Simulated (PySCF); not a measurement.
PySCF job for Al(Me)(OH)2 cation (CH5AlO2), SMILES [CH3][Al]([OH])[OH] (connectivity only; charge and spin as stated), charge +1, multiplicity 2, CAM-B3LYP/def2-TZVP. Coordinates come from a PBE-D3(BJ)/def2-SVP optimisation. The multiplicity is an assumed one; other spin states were not compared. The isomer is the one that the SMILES or the coordinates give; other isomers of the formula were not compared. Other conformers were not sampled.

```python
import numpy as np
from pyscf import gto, scf, dft, lo
from pyscf.data import radii
from pyscf.prop.polarizability import uks as pol

mol = gto.M(
    atom='''
    Al    0.17850845   -0.15396107   -0.00000000
    C    -1.58359249    0.98644293    0.00000000
    H    -1.92221260    0.52240548    0.95299181
    H    -1.92221260    0.52240548   -0.95299181
    H    -1.48467434    2.08342050    0.00000000
    O    -0.11124851   -1.79216650    0.00000000
    H     0.45755547   -2.58054097    0.00000000
    O     1.40863004    0.99301605    0.00000000
    H     1.67343687    1.92834939    0.00000001
    ''',
    basis='def2-TZVP',
    charge=1,
    spin=1,
    max_memory=1600,
    verbose=4,
)
mf = dft.UKS(mol, xc='cam-b3lyp').density_fit(auxbasis='def2-universal-jkfit')
mf.grids.level = 3
mf.conv_tol = 1e-10
mf.max_cycle = 100
mf.kernel()
fine, coarse = mf.grids, dft.Grids(mol).set(level=1).build(with_non0tab=True)
for _ in range(3):  # follow internal instabilities
    mf.grids = coarse
    mo, _, stable, _ = mf.stability(return_status=True, nroots=4)
    mf.grids = fine
    if stable:
        break
    mf.kernel(mf.make_rdm1(mo, mf.mo_occ))
mf.analyze()

# [left out here: the lines that compute and print the populations, bond orders and multipoles]
```

Log of the run:

```
PySCF version 2.14.0

[INPUT] verbose = 4
[INPUT] num. atoms = 9
[INPUT] num. electrons = 39
[INPUT] charge = 1
[INPUT] spin (= nelec alpha-beta = 2S) = 1
[INPUT] symmetry False subgroup None
[INPUT] Mole.unit = angstrom
[INPUT] Symbol           X                Y                Z      unit          X                Y                Z       unit  Magmom
[INPUT]  1 Al     0.178508450000  -0.153961070000   0.000000000000 AA    0.337332081421  -0.290944256145   0.000000000000 Bohr   0.0
[INPUT]  2 C     -1.583592490000   0.986442930000   0.000000000000 AA   -2.992556099018   1.864106975214   0.000000000000 Bohr   0.0
[INPUT]  3 H     -1.922212600000   0.522405480000   0.952991810000 AA   -3.632455367188   0.987203283172   1.800893519854 Bohr   0.0
[INPUT]  4 H     -1.922212600000   0.522405480000  -0.952991810000 AA   -3.632455367188   0.987203283172  -1.800893519854 Bohr   0.0
[INPUT]  5 H     -1.484674340000   2.083420500000   0.000000000000 AA   -2.805627886769   3.937094147304   0.000000000000 Bohr   0.0
[INPUT]  6 O     -0.111248510000  -1.792166500000   0.000000000000 AA   -0.210229215666  -3.386703854620   0.000000000000 Bohr   0.0
[INPUT]  7 H      0.457555470000  -2.580540970000   0.000000000000 AA    0.864654525097  -4.876515686519   0.000000000000 Bohr   0.0
[INPUT]  8 O      1.408630040000   0.993016050000   0.000000000000 AA    2.661924986435   1.876528371797   0.000000000000 Bohr   0.0
[INPUT]  9 H      1.673436870000   1.928349390000   0.000000010000 AA    3.162337371049   3.644052219572   0.000000018897 Bohr   0.0

nuclear repulsion = 156.893985139682
number of shells = 66
number of NR pGTOs = 241
number of NR cGTOs = 160
basis = def2-TZVP
ecp = {}


[settings echo left out]
init E= -434.054594084017
  alpha nocc = 20  HOMO = -0.305916259167738  LUMO = -0.0862292092021519
  beta  nocc = 19  HOMO = -0.474864574023833  LUMO = -0.305916259167759

WARN: HOMO -0.305916259167738 >= LUMO -0.305916259167759

[...]
spin_pop of  5 O 4f-3      0.00001
spin_pop of  5 O 4f-2     -0.00000
spin_pop of  5 O 4f-1      0.00000
spin_pop of  5 O 4f+0      0.00000
spin_pop of  5 O 4f+1      0.00000
spin_pop of  5 O 4f+2      0.00000
spin_pop of  5 O 4f+3      0.00000
spin_pop of  6 H 1s        0.00204
spin_pop of  6 H 2s       -0.00008
spin_pop of  6 H 3s        0.00002
spin_pop of  6 H 2px       0.00000
spin_pop of  6 H 2py      -0.00000
spin_pop of  6 H 2pz      -0.00000
spin_pop of  7 O 1s       -0.00000
spin_pop of  7 O 2s        0.00367
spin_pop of  7 O 3s        0.00010
spin_pop of  7 O 4s        0.00002
spin_pop of  7 O 5s        0.00001
spin_pop of  7 O 2px       0.16009
spin_pop of  7 O 2py       0.00866
spin_pop of  7 O 2pz       0.00292
spin_pop of  7 O 3px       0.00022
spin_pop of  7 O 3py      -0.00001
spin_pop of  7 O 3pz      -0.00024
spin_pop of  7 O 4px       0.00009
spin_pop of  7 O 4py       0.00004
spin_pop of  7 O 4pz      -0.00001
spin_pop of  7 O 3dxy     -0.00006
spin_pop of  7 O 3dyz      0.00000
spin_pop of  7 O 3dz^2     0.00008
spin_pop of  7 O 3dxz      0.00001
spin_pop of  7 O 3dx2-y2   -0.00007
spin_pop of  7 O 4dxy      0.00001
spin_pop of  7 O 4dyz     -0.00000
spin_pop of  7 O 4dz^2    -0.00001
spin_pop of  7 O 4dxz     -0.00001
spin_pop of  7 O 4dx2-y2    0.00001
spin_pop of  7 O 4f-3      0.00001
spin_pop of  7 O 4f-2     -0.00001
spin_pop of  7 O 4f-1      0.00001
spin_pop of  7 O 4f+0      0.00001
spin_pop of  7 O 4f+1      0.00001
spin_pop of  7 O 4f+2     -0.00001
spin_pop of  7 O 4f+3     -0.00001
spin_pop of  8 H 1s       -0.00457
spin_pop of  8 H 2s        0.00001
spin_pop of  8 H 3s        0.00001
spin_pop of  8 H 2px       0.00007
spin_pop of  8 H 2py      -0.00003
spin_pop of  8 H 2pz      -0.00002
 ** Mulliken Spin Density (per atom)  **
spin density of  0 Al =      0.06919
spin density of  1 C =      0.75842
spin density of  2 H =      0.00402
spin density of  3 H =      0.00402
spin density of  4 H =     -0.01991
spin density of  5 O =      0.01125
spin density of  6 H =      0.00197
spin density of  7 O =      0.17556
spin density of  8 H =     -0.00453
 ** Mulliken pop alpha/beta on meta-lowdin orthogonal AOs **
 ** Mulliken pop       alpha | beta **
pop of  0 Al 1s        0.99998 | 0.99998
pop of  0 Al 2s        0.99962 | 0.99960
pop of  0 Al 3s        0.28313 | 0.24757
pop of  0 Al 4s        0.00282 | 0.00258
pop of  0 Al 5s        0.00013 | 0.00013
pop of  0 Al 2px       0.99990 | 0.99988
pop of  0 Al 2py       0.99992 | 0.99992
pop of  0 Al 2pz       0.99989 | 0.99989
pop of  0 Al 3px       0.19150 | 0.16407
pop of  0 Al 3py       0.20675 | 0.20642
pop of  0 Al 3pz       0.14098 | 0.14308
pop of  0 Al 4px       0.00436 | 0.00214
pop of  0 Al 4py       0.00427 | 0.00393
pop of  0 Al 4pz       0.00211 | 0.00204
pop of  0 Al 5px       0.00025 | 0.00013
pop of  0 Al 5py       0.00017 | 0.00015
pop of  0 Al 5pz       0.00027 | 0.00025
pop of  0 Al 6px       0.00031 | 0.00023
pop of  0 Al 6py       0.00044 | 0.00041
pop of  0 Al 6pz       0.00005 | 0.00005
pop of  0 Al 3dxy      0.00657 | 0.00360
pop of  0 Al 3dyz      0.00795 | 0.00821
pop of  0 Al 3dz^2     0.00164 | 0.00116
pop of  0 Al 3dxz      0.00224 | 0.00243
pop of  0 Al 3dx2-y2    0.00446 | 0.00363
pop of  0 Al 4dxy      0.00139 | 0.00084
pop of  0 Al 4dyz      0.00048 | 0.00045
pop of  0 Al 4dz^2     0.00012 | 0.00011
pop of  0 Al 4dxz      0.00055 | 0.00049
pop of  0 Al 4dx2-y2    0.00133 | 0.00113
pop of  0 Al 4f-3      0.00061 | 0.00042
pop of  0 Al 4f-2      0.00012 | 0.00014
pop of  0 Al 4f-1      0.00026 | 0.00032
pop of  0 Al 4f+0      0.00048 | 0.00047
pop of  0 Al 4f+1      0.00018 | 0.00017
pop of  0 Al 4f+2      0.00020 | 0.00022
pop of  0 Al 4f+3      0.00059 | 0.00060
pop of  1 C 1s        0.99994 | 0.99995
pop of  1 C 2s        0.57740 | 0.54768
pop of  1 C 3s        0.00090 | 0.00088
pop of  1 C 4s        0.00139 | 0.00060
pop of  1 C 5s        0.00014 | 0.00003
pop of  1 C 2px       0.75764 | 0.07869
pop of  1 C 2py       0.61276 | 0.57670
pop of  1 C 2pz       0.58293 | 0.57281
pop of  1 C 3px       0.00073 | 0.00097
pop of  1 C 3py       0.00151 | 0.00145
pop of  1 C 3pz       0.00183 | 0.00166
pop of  1 C 4px       0.00051 | 0.00005
pop of  1 C 4py       0.00059 | 0.00032
pop of  1 C 4pz       0.00026 | 0.00020
pop of  1 C 3dxy      0.00188 | 0.00025
pop of  1 C 3dyz      0.00187 | 0.00177
pop of  1 C 3dz^2     0.00090 | 0.00070
pop of  1 C 3dxz      0.00003 | 0.00002
pop of  1 C 3dx2-y2    0.00067 | 0.00099
pop of  1 C 4dxy      0.00031 | 0.00019
pop of  1 C 4dyz      0.00002 | 0.00002
pop of  1 C 4dz^2     0.00005 | 0.00007
pop of  1 C 4dxz      0.00020 | 0.00022
pop of  1 C 4dx2-y2    0.00018 | 0.00020
pop of  1 C 4f-3      0.00037 | 0.00027
pop of  1 C 4f-2      0.00000 | 0.00001
pop of  1 C 4f-1      0.00045 | 0.00038
pop of  1 C 4f+0      0.00000 | 0.00003
pop of  1 C 4f+1      0.00030 | 0.00019
pop of  1 C 4f+2      0.00001 | 0.00006
pop of  1 C 4f+3      0.00002 | 0.00001
pop of  2 H 1s        0.39314 | 0.38922
pop of  2 H 2s        0.00279 | 0.00289
pop of  2 H 3s        0.00157 | 0.00145
pop of  2 H 2px       0.00020 | 0.00028
pop of  2 H 2py       0.00007 | 0.00002
pop of  2 H 2pz       0.00046 | 0.00034
pop of  3 H 1s        0.39314 | 0.38922
pop of  3 H 2s        0.00279 | 0.00289
pop of  3 H 3s        0.00157 | 0.00145
pop of  3 H 2px       0.00020 | 0.00028
pop of  3 H 2py       0.00007 | 0.00002
pop of  3 H 2pz       0.00046 | 0.00034
pop of  4 H 1s        0.38510 | 0.40498
pop of  4 H 2s        0.00298 | 0.00306
pop of  4 H 3s        0.00182 | 0.00173
pop of  4 H 2px       0.00003 | 0.00002
pop of  4 H 2py       0.00043 | 0.00049
pop of  4 H 2pz       0.00002 | 0.00001
pop of  5 O 1s        0.99997 | 0.99997
pop of  5 O 2s        0.79742 | 0.79454
pop of  5 O 3s        0.00065 | 0.00040
pop of  5 O 4s        0.00032 | 0.00031
pop of  5 O 5s        0.00003 | 0.00002
pop of  5 O 2px       0.87771 | 0.87750
pop of  5 O 2py       0.76420 | 0.75620
pop of  5 O 2pz       0.91956 | 0.92004
pop of  5 O 3px       0.00163 | 0.00138
pop of  5 O 3py       0.00151 | 0.00148
pop of  5 O 3pz       0.00197 | 0.00203
pop of  5 O 4px       0.00019 | 0.00018
pop of  5 O 4py       0.00058 | 0.00051
pop of  5 O 4pz       0.00010 | 0.00010
pop of  5 O 3dxy      0.00176 | 0.00173
pop of  5 O 3dyz      0.00040 | 0.00040
pop of  5 O 3dz^2     0.00094 | 0.00094
pop of  5 O 3dxz      0.00051 | 0.00051
pop of  5 O 3dx2-y2    0.00106 | 0.00103
pop of  5 O 4dxy      0.00014 | 0.00014
pop of  5 O 4dyz      0.00012 | 0.00012
pop of  5 O 4dz^2     0.00011 | 0.00011
pop of  5 O 4dxz      0.00004 | 0.00004
pop of  5 O 4dx2-y2    0.00019 | 0.00018
pop of  5 O 4f-3      0.00011 | 0.00011
pop of  5 O 4f-2      0.00001 | 0.00001
pop of  5 O 4f-1      0.00015 | 0.00014
pop of  5 O 4f+0      0.00008 | 0.00008
pop of  5 O 4f+1      0.00006 | 0.00006
pop of  5 O 4f+2      0.00005 | 0.00005
pop of  5 O 4f+3      0.00025 | 0.00024
pop of  6 H 1s        0.29546 | 0.29341
pop of  6 H 2s        0.00311 | 0.00319
pop of  6 H 3s        0.00324 | 0.00323
pop of  6 H 2px       0.00052 | 0.00051
pop of  6 H 2py       0.00036 | 0.00036
pop of  6 H 2pz       0.00050 | 0.00050
pop of  7 O 1s        0.99997 | 0.99997
pop of  7 O 2s        0.79698 | 0.79332
pop of  7 O 3s        0.00091 | 0.00082
pop of  7 O 4s        0.00028 | 0.00026
pop of  7 O 5s        0.00004 | 0.00003
pop of  7 O 2px       0.92243 | 0.76234
pop of  7 O 2py       0.76826 | 0.75960
pop of  7 O 2pz       0.93081 | 0.92788
pop of  7 O 3px       0.00166 | 0.00144
pop of  7 O 3py       0.00120 | 0.00121
pop of  7 O 3pz       0.00189 | 0.00212
pop of  7 O 4px       0.00040 | 0.00032
pop of  7 O 4py       0.00048 | 0.00043
pop of  7 O 4pz       0.00009 | 0.00009
pop of  7 O 3dxy      0.00092 | 0.00097
pop of  7 O 3dyz      0.00001 | 0.00001
pop of  7 O 3dz^2     0.00073 | 0.00065
pop of  7 O 3dxz      0.00053 | 0.00052
pop of  7 O 3dx2-y2    0.00113 | 0.00120
pop of  7 O 4dxy      0.00018 | 0.00017
pop of  7 O 4dyz      0.00002 | 0.00002
pop of  7 O 4dz^2     0.00007 | 0.00008
pop of  7 O 4dxz      0.00009 | 0.00010
pop of  7 O 4dx2-y2    0.00009 | 0.00007
pop of  7 O 4f-3      0.00020 | 0.00019
pop of  7 O 4f-2      0.00007 | 0.00007
pop of  7 O 4f-1      0.00018 | 0.00017
pop of  7 O 4f+0      0.00008 | 0.00007
pop of  7 O 4f+1      0.00006 | 0.00004
pop of  7 O 4f+2      0.00001 | 0.00002
pop of  7 O 4f+3      0.00024 | 0.00025
pop of  8 H 1s        0.28828 | 0.29286
pop of  8 H 2s        0.00335 | 0.00333
pop of  8 H 3s        0.00342 | 0.00341
pop of  8 H 2px       0.00050 | 0.00043
pop of  8 H 2py       0.00035 | 0.00037
pop of  8 H 2pz       0.00049 | 0.00051
In total            20.00000 | 19.00000
 [note: PySCF takes these on meta-Lowdin orbitals]
 ** Mulliken atomic charges   ( Nelec_alpha | Nelec_beta ) **
charge of  0Al =      1.33714  (     5.86603      5.79683 )
charge of  1C =     -0.33313  (     3.54578      2.78736 )
charge of  2H =      0.20756  (     0.39823      0.39421 )
charge of  3H =      0.20756  (     0.39823      0.39421 )
charge of  4H =      0.19933  (     0.39038      0.41029 )
charge of  5O =     -0.73237  (     4.37181      4.36056 )
charge of  6H =      0.39561  (     0.30318      0.30121 )
charge of  7O =     -0.68440  (     4.42998      4.25442 )
charge of  8H =      0.40269  (     0.29639      0.30092 )

WARN: System has nonzero charge 1; the dipole moment is origin-dependent.
Location of origin: [0. 0. 0.]

Dipole moment(X, Y, Z, Debye): -1.67567,  2.23166,  0.00000
Mulliken charges [ 0.7922 -0.293   0.2286  0.2286  0.2206 -0.4747  0.3704 -0.4469  0.3742] spin [ 0.1169  0.7142  0.0068  0.0068 -0.0178  0.0098  0.0021  0.1652 -0.0039]
lowdin charges [ 0.1371 -0.0631  0.1956  0.1956  0.1645 -0.0615  0.2271 -0.0196  0.2243] spin [ 0.1304  0.6727  0.0184  0.0184 -0.0022  0.0101  0.0023  0.1484  0.0016]
meta_lowdin charges [ 1.3371 -0.3331  0.2076  0.2076  0.1993 -0.7324  0.3956 -0.6844  0.4027] spin [ 0.0692  0.7584  0.004   0.004  -0.0199  0.0112  0.002   0.1756 -0.0045]
bond order Al1-C2: Mayer 0.558, Wiberg (Lowdin) 0.778
bond order Al1-H3: Mayer 0.043, Wiberg (Lowdin) 0.125
bond order C2-H3: Mayer 0.885, Wiberg (Lowdin) 0.850
bond order Al1-H4: Mayer 0.043, Wiberg (Lowdin) 0.125
bond order C2-H4: Mayer 0.885, Wiberg (Lowdin) 0.850
bond order C2-H5: Mayer 0.928, Wiberg (Lowdin) 0.913
bond order Al1-O6: Mayer 1.384, Wiberg (Lowdin) 1.822
bond order Al1-H7: Mayer 0.036, Wiberg (Lowdin) 0.106
bond order O6-H7: Mayer 0.838, Wiberg (Lowdin) 0.980
bond order Al1-O8: Mayer 1.299, Wiberg (Lowdin) 1.746
bond order C2-O8: Mayer 0.069, Wiberg (Lowdin) 0.169
bond order O8-H9: Mayer 0.832, Wiberg (Lowdin) 0.991
dipole / D [-1.6757  2.2317  0.    ] traceless quadrupole (Buckingham) / D A [[ 0.2027 -6.1574  0.    ]
 [-6.1574  7.4742  0.    ]
 [ 0.      0.     -7.6769]]
ESP charges [ 1.1991 -0.6028  0.3239  0.3239  0.2699 -0.8051  0.514  -0.6907  0.4678]
Isotropic polarizability 43.2543188345
Polarizability anisotropy 25.4625444712
```

The calculation finished and met its thresholds.
